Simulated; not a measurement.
Steps of a relaxation of C3H11MoN3O, SMILES `C[O][Mo](=[NH])(=[NH])[N](C)C` with RKS PBE-D4/def2-SVP.

```sh
$ dft run in.yaml --threads 4 --pin off --events-out ev --progress --plain --max-ram 41984MiB --backend cuda --devices 0, --max-vram 37GiB
```

```yaml
crystal:
  periodic: [false, false, false]
  atoms:
    - {symbol: C, position_ang: [-1.248800, -1.364400, -2.058300]}
    - {symbol: O, position_ang: [0.058600, -1.496300, -1.815600]}
    - {symbol: Mo, position_ang: [0.272100, -0.923600, 0.110900]}
    - {symbol: N, position_ang: [-0.687300, -2.021300, 1.252800]}
    - {symbol: N, position_ang: [2.143300, -1.117900, 0.592100]}
    - {symbol: N, position_ang: [-0.289600, 1.116700, 0.351300]}
    - {symbol: C, position_ang: [-0.019100, 1.462800, 1.751700]}
    - {symbol: C, position_ang: [0.599900, 1.910800, -0.538700]}
    - {symbol: H, position_ang: [-1.581200, -0.253100, -1.813300]}
    - {symbol: H, position_ang: [-1.502000, -1.545400, -3.112500]}
    - {symbol: H, position_ang: [-1.896600, -2.004200, -1.405900]}
    - {symbol: H, position_ang: [-0.588600, -3.041700, 1.288700]}
    - {symbol: H, position_ang: [2.359300, -1.710000, 1.366300]}
    - {symbol: H, position_ang: [0.988400, 1.282500, 2.039800]}
    - {symbol: H, position_ang: [-0.692700, 0.820800, 2.402600]}
    - {symbol: H, position_ang: [-0.293300, 2.562400, 1.942700]}
    - {symbol: H, position_ang: [0.336100, 3.003400, -0.433700]}
    - {symbol: H, position_ang: [1.624100, 1.734300, -0.290800]}
    - {symbol: H, position_ang: [0.375500, 1.580000, -1.573700]}
basis:
  gaussian: {orbitals: def2-SVP}
hamiltonian: {xc: pbe, dispersion: d4}
relax: {f_tol: 0.03, max_steps: 200}
```

Positions (Å) and forces (eV/Å) along the path, 7 of 19 steps:

```xyz
19
step=1 energy=-11645.4065 eV
C    -1.249   -1.364   -2.058   -3.163    2.199    0.391
O     0.059   -1.496   -1.816    3.187   -0.053    2.600
Mo    0.272   -0.924    0.111    1.877   -1.124    1.423
N    -0.687   -2.021    1.253    1.990    2.435   -2.295
N     2.143   -1.118    0.592   -4.940    1.713   -2.221
N    -0.290    1.117    0.351    1.671   -1.872   -0.076
C    -0.019    1.463    1.752   -2.978    0.479    0.135
C     0.600    1.911   -0.539   -2.400   -0.068   -0.122
H    -1.581   -0.253   -1.813   -0.066   -1.339   -0.578
H    -1.502   -1.545   -3.112   -0.109   -0.108   -0.488
H    -1.897   -2.004   -1.406   -0.084   -0.174   -0.254
H    -0.589   -3.042    1.289   -0.275   -0.427    0.227
H     2.359   -1.710    1.366    0.687   -1.115    1.195
H     0.988    1.282    2.040    1.760   -0.078    0.515
H    -0.693    0.821    2.403    0.463    0.559   -0.262
H    -0.293    2.562    1.943    0.270   -0.907   -0.104
H     0.336    3.003   -0.434    0.222   -0.442   -0.137
H     1.624    1.734   -0.291    1.627    0.040    0.196
H     0.376    1.580   -1.574    0.263    0.282   -0.145
19
step=5 energy=-11647.3987 eV
C    -1.435   -1.355   -2.190    0.803   -0.287    0.154
O    -0.106   -1.380   -1.639   -0.538    0.147    0.004
Mo    0.389   -0.978    0.172    0.089    0.198   -0.405
N    -0.537   -1.888    1.346   -0.251   -1.266    0.227
N     2.130   -1.313    0.320   -0.023   -0.474    0.566
N     0.084    0.948    0.497   -0.084    0.033    0.344
C    -0.098    1.509    1.838    0.381   -0.080   -0.157
C     0.721    1.869   -0.432    0.317   -0.057   -0.105
H    -1.909   -0.367   -2.037   -0.128    0.180   -0.005
H    -1.365   -1.562   -3.285   -0.030    0.054    0.177
H    -2.075   -2.136   -1.722   -0.014    0.014   -0.015
H    -0.830   -2.829    1.742    0.324    1.281   -0.235
H     2.742   -1.890    0.945   -0.261    0.441   -0.563
H     0.896    1.668    2.355   -0.385    0.005   -0.151
H    -0.700    0.819    2.457   -0.033   -0.004    0.049
H    -0.615    2.498    1.786    0.018   -0.100   -0.009
H     0.186    2.851   -0.431    0.055   -0.129    0.006
H     1.806    2.062   -0.193   -0.280   -0.008   -0.010
H     0.673    1.469   -1.471    0.040    0.052    0.127
19
step=7 energy=-11647.5871 eV
C    -1.520   -1.405   -2.181    0.164   -0.027    0.064
O    -0.195   -1.285   -1.689   -0.304    0.013   -0.034
Mo    0.385   -0.954    0.102    0.157    0.120    0.016
N    -0.510   -1.856    1.301   -0.196   -0.649    0.189
N     2.119   -1.302    0.154    0.096   -0.314    0.321
N     0.139    0.946    0.528    0.026    0.083    0.061
C    -0.198    1.516    1.824    0.069   -0.011   -0.046
C     0.897    1.845   -0.332    0.164    0.065   -0.109
H    -2.112   -0.471   -2.022    0.063   -0.064    0.006
H    -1.478   -1.605   -3.275   -0.013    0.010    0.033
H    -2.066   -2.250   -1.695    0.050    0.078   -0.031
H    -0.783   -2.678    1.880    0.205    0.601   -0.221
H     2.861   -1.816    0.668   -0.244    0.262   -0.325
H     0.722    1.749    2.426   -0.173   -0.024   -0.092
H    -0.821    0.806    2.401    0.022    0.019    0.003
H    -0.769    2.470    1.706    0.052   -0.084   -0.021
H     0.334    2.802   -0.481    0.118   -0.151    0.036
H     1.915    2.091    0.085   -0.273   -0.044   -0.104
H     1.037    1.392   -1.345    0.015    0.116    0.253
19
step=10 energy=-11647.6964 eV
C    -1.646   -1.453   -2.120   -0.049    0.060   -0.061
O    -0.323   -1.195   -1.709   -0.076   -0.066    0.066
Mo    0.419   -0.946    0.037   -0.301   -0.015   -0.101
N    -0.485   -1.825    1.258    0.054   -0.058    0.118
N     2.106   -1.408   -0.049    0.378   -0.141    0.141
N     0.272    0.940    0.548    0.094    0.150    0.074
C    -0.375    1.508    1.724    0.038   -0.011   -0.059
C     1.138    1.882   -0.150    0.077    0.031   -0.021
H    -2.256   -0.516   -2.127    0.036   -0.091    0.024
H    -1.643   -1.858   -3.161    0.037    0.029    0.117
H    -2.160   -2.194   -1.461    0.064    0.069   -0.034
H    -0.539   -2.529    2.008   -0.003    0.051   -0.127
H     3.005   -1.857    0.178   -0.238    0.151   -0.095
H     0.372    1.854    2.486   -0.085   -0.063   -0.129
H    -1.039    0.760    2.197    0.042    0.001   -0.007
H    -0.997    2.395    1.447    0.064   -0.051   -0.008
H     0.559    2.792   -0.443    0.078   -0.055    0.026
H     2.006    2.210    0.482   -0.162   -0.052   -0.107
H     1.543    1.437   -1.088   -0.048    0.061    0.183
19
step=12 energy=-11647.7195 eV
C    -1.717   -1.462   -2.062   -0.021   -0.031    0.000
O    -0.382   -1.223   -1.693    0.035    0.018    0.055
Mo    0.426   -0.943    0.016    0.137   -0.065   -0.097
N    -0.434   -1.834    1.261    0.011   -0.033    0.054
N     2.121   -1.382   -0.117   -0.073    0.047    0.034
N     0.313    0.945    0.520    0.031    0.031    0.028
C    -0.451    1.498    1.628    0.068    0.021   -0.026
C     1.243    1.897   -0.074    0.090   -0.032    0.017
H    -2.314   -0.520   -2.068    0.005   -0.004    0.001
H    -1.745   -1.890   -3.089   -0.003    0.013    0.017
H    -2.218   -2.181   -1.373    0.001    0.012   -0.004
H    -0.449   -2.565    1.986   -0.013    0.034   -0.043
H     3.045   -1.795    0.047   -0.091    0.015   -0.023
H     0.224    1.856    2.446   -0.050   -0.013   -0.052
H    -1.135    0.737    2.048    0.017    0.010   -0.022
H    -1.060    2.374    1.297    0.021   -0.029    0.002
H     0.697    2.798   -0.443    0.045   -0.028    0.016
H     2.014    2.239    0.667   -0.118   -0.029   -0.108
H     1.779    1.448   -0.940   -0.093    0.064    0.152
19
step=16 energy=-11647.7344 eV
C    -1.806   -1.454   -1.926    0.076    0.006    0.040
O    -0.443   -1.207   -1.674   -0.043    0.002    0.009
Mo    0.484   -0.938   -0.027   -0.028   -0.033   -0.042
N    -0.321   -1.863    1.234    0.030    0.017    0.013
N     2.167   -1.358   -0.275    0.039    0.005   -0.015
N     0.409    0.942    0.509   -0.063    0.062    0.085
C    -0.569    1.487    1.444    0.122   -0.114   -0.165
C     1.396    1.921    0.077   -0.270   -0.077    0.079
H    -2.406   -0.516   -1.882   -0.012    0.031    0.003
H    -1.922   -1.881   -2.946    0.000   -0.019   -0.040
H    -2.240   -2.172   -1.194   -0.003   -0.014    0.014
H    -0.338   -2.612    1.937   -0.014    0.006   -0.006
H     3.063   -1.851   -0.204   -0.049    0.010    0.011
H    -0.067    1.917    2.340    0.051    0.041    0.084
H    -1.267    0.701    1.780   -0.028   -0.039    0.013
H    -1.162    2.303    0.974   -0.033    0.053   -0.039
H     0.910    2.758   -0.470   -0.042    0.094   -0.056
H     1.931    2.357    0.946    0.102    0.096    0.173
H     2.139    1.464   -0.589    0.163   -0.129   -0.162
19
step=19 energy=-11647.7388 eV
C    -1.828   -1.463   -1.903    0.017    0.004   -0.002
O    -0.466   -1.196   -1.676   -0.019    0.000    0.004
Mo    0.489   -0.930   -0.045   -0.005   -0.018    0.014
N    -0.293   -1.859    1.225    0.019    0.002   -0.011
N     2.171   -1.342   -0.319    0.001    0.007   -0.016
N     0.426    0.945    0.508    0.004    0.014    0.002
C    -0.584    1.484    1.403    0.006    0.003    0.000
C     1.426    1.926    0.118    0.020   -0.002   -0.003
H    -2.442   -0.534   -1.845    0.001   -0.004   -0.001
H    -1.956   -1.890   -2.923    0.000    0.000    0.004
H    -2.237   -2.191   -1.164    0.001    0.001   -0.002
H    -0.320   -2.604    1.932   -0.008    0.005   -0.001
H     3.054   -1.857   -0.243   -0.004   -0.004    0.009
H    -0.115    1.923    2.317   -0.008   -0.005   -0.010
H    -1.288    0.692    1.720    0.002    0.005    0.000
H    -1.170    2.295    0.910    0.003   -0.003    0.006
H     0.965    2.762   -0.461    0.009   -0.010    0.010
H     1.919    2.375    1.015   -0.012   -0.013   -0.026
H     2.207    1.460   -0.513   -0.025    0.017    0.020
```

Hardware: 4 threads of an AMD EPYC 7R13 on a shared host and a share of an NVIDIA H100 80 GB. Wall time 58 s, peak host memory 0.86 GiB.
